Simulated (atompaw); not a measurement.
How hard is this manganese PAW (atompaw) potential?

- Element: Mn
- Generator: atompaw 4.2.0.5
- Type: PAW
- Functional: LDA (PW92)
- Relativity: scalar-relativistic
- Frozen core: [Ne]
- Valence charge: 15
- Reference configuration: 3s2 3p6 3d5 4s1 4p0 (charge +1)
- Partial waves: 3s (bound): rc 1.15 bohr; 4s (bound): rc 1.65 bohr; 3p (bound): rc 1.15 bohr; 4p (bound, empty): rc 1.36 bohr; 3d (bound): rc 1.35 bohr; 3d channel at 4.15 Ry: rc 1.65 bohr
- Local potential: bessel scheme, radius 1.10 bohr
- Core correction: smooth core density matched at 0.95 bohr
- Augmentation charge: sinc compensation charge, radius 1.30 bohr; PAW radius 1.65 bohr; waves and projectors: custom polynom gramschmidtortho

The pseudo-atom Hamiltonian at the reference potential is diagonalised in spherical Bessel functions j_l(qr) that vanish at 20 bohr, with q² up to the cutoff. All-electron valence levels (Ry): 3s -6.8876, 4s -0.8940, 3p -4.6158, 4p -0.5431, 3d -1.1183.

Task: How do the lowest levels (Ry) of each channel move with the cutoff, and are there ghosts?

Result:

```csv
cutoff (Ry),s #1,s #2,p #1,p #2,d #1,d #2,f #1,f #2,Σ f·Δε (mRy)
8,-5.5382,-0.8145,-1.3148,-0.2883,-0.2158,-0.0720,-0.0542,0.0419,27096.3
12,-6.4297,-0.8784,-1.7457,-0.3531,-0.2162,-0.0722,-0.0542,0.0418,22661.9
18,-6.8173,-0.8933,-2.9848,-0.4752,-0.2258,-0.0759,-0.0542,0.0418,14389.7
30,-6.8859,-0.8938,-4.4359,-0.5407,-0.8692,-0.1739,-0.0542,0.0418,2328.3
40,-6.8870,-0.8940,-4.5903,-0.5429,-1.0968,-0.1798,-0.0542,0.0418,261.1
50,-6.8873,-0.8940,-4.6132,-0.5429,-1.1156,-0.1800,-0.0542,0.0418,29.8
60,-6.8875,-0.8940,-4.6144,-0.5430,-1.1161,-0.1800,-0.0542,0.0418,19.1
80,-6.8876,-0.8940,-4.6151,-0.5431,-1.1174,-0.1800,-0.0542,0.0418,8.9
110,-6.8876,-0.8940,-4.6157,-0.5431,-1.1181,-0.1801,-0.0542,0.0418,1.1
140,-6.8876,-0.8940,-4.6157,-0.5431,-1.1182,-0.1801,-0.0542,0.0418,0.5
180,-6.8876,-0.8940,-4.6158,-0.5431,-1.1182,-0.1801,-0.0542,0.0418,0.1
400,-6.8876,-0.8940,-4.6158,-0.5431,-1.1183,-0.1801,-0.0542,0.0418,0.0
```

Result: no extra level below or beside the all-electron valence levels (s, p, d, f tested); 10 mRy is reached at 80 Ry and 1 mRy at 140 Ry.

The atompaw run behind this needed 3.5 s (wall time) on one thread (processor not recorded).
